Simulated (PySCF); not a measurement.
Zn(SH)2 (H₂S₂Zn), SMILES [Zn]([SH])[SH]. Atoms are numbered in the order given.

```xyz
5

Zn     0.0000     0.0000     0.0181
S     -2.1504     0.0579     0.0401
H     -2.2423    -0.8878    -0.9135
S      2.1504    -0.0579     0.0401
H      2.2423     0.8878    -0.9135
```

Geometry optimised at r2SCAN-D4/def2-TZVP. The values are those of a single conformer.

The numbers are results of PySCF with PBE/def2-TZVPD, not measurements.

Mulliken values depend strongly on the basis, most of all with diffuse functions as here. ESP charges are fitted to the potential on shells at 1.4 to 2.0 van der Waals radii. Atomic charges (e):

```csv
atom,ESP fit,meta-Löwdin,IAO,Mulliken
Zn1,0.46,1.09,1.20,0.05
S2,-0.36,-0.66,-0.71,-0.21
H3,0.13,0.11,0.11,0.18
S4,-0.36,-0.66,-0.71,-0.21
H5,0.13,0.11,0.11,0.18
```
